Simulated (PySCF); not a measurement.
Input for PySCF:
```python
from pyscf import gto, scf, dft, solvent

mol = gto.M(
    atom='''
C     1.81431391   -0.10925341    0.20764020
Si    0.09143229   -0.00821869    0.00681440
C    -1.75094945    0.10999519   -0.19425732
H     2.27419642   -0.88275580    0.81056288
H     2.48744267    0.58498929   -0.28045650
H    -2.06114927    1.15093978   -0.35085168
H    -2.09419554   -0.47987323   -1.05489504
H    -2.26653306   -0.26268902    0.69994142
''',
    basis='6-31g*',
    charge=1,
    verbose=4,
)

mf = dft.RKS(mol)
mf.xc = 'b3lyp'
mf = mf.PCM()
mf.with_solvent.method = 'IEF-PCM'
mf.with_solvent.eps = 2.3741
mf.with_solvent.vdw_scale = 1.0
mf.kernel()
```

Task: Predict the HOMO-LUMO gap from B3LYP/6-31G*, IEF-PCM(toluene) (PySCF).

Result: 3.68 eV

Task: What is the computed number of basis functions (B3LYP/6-31G*, IEF-PCM(toluene))?

Result: 56

Task: Predict the Mulliken (on the basis functions themselves) charges in atom order from B3LYP/6-31G*, IEF-PCM(toluene).

Result: C1 -0.52, Si2 0.80, C3 -0.68, H4 0.27, H5 0.27, H6 0.29, H7 0.28, H8 0.29

Task: What nuclear repulsion energy does B3LYP/6-31G*, IEF-PCM(toluene) give?

Result: 89.9624 Eh

Task: Give the HOMO energy at the level B3LYP/6-31G*, IEF-PCM(toluene).

Result: -9.08 eV
